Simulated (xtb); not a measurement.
xtb was given this input:
```
$ xtb mol.xyz --gfn 2 --chrg 0 --uhf 4 --json

# file mol.xyz
4

N     -1.09019945     0.19550444     0.26322046
C      0.04813358    -0.04939770     0.01378604
O      1.14545157    -0.10550804    -0.33882666
H     -1.82101787    -0.22808056     0.78535375
```

Problem. The molecule is isocyanic acid, set here to an excited quintet state (four unpaired electrons) at a fixed geometry; its ground state is a closed-shell singlet. What does this run give for the dipole moment, partial charges in atom order, total energy?…

Solution. 
```yaml
dipole_moment: 3.01 D
partial_charges_in_atom_order: N1 -0.01, C2 -0.05, O3 -0.13, H4 0.18
total_energy: -9.0370 Eh
```
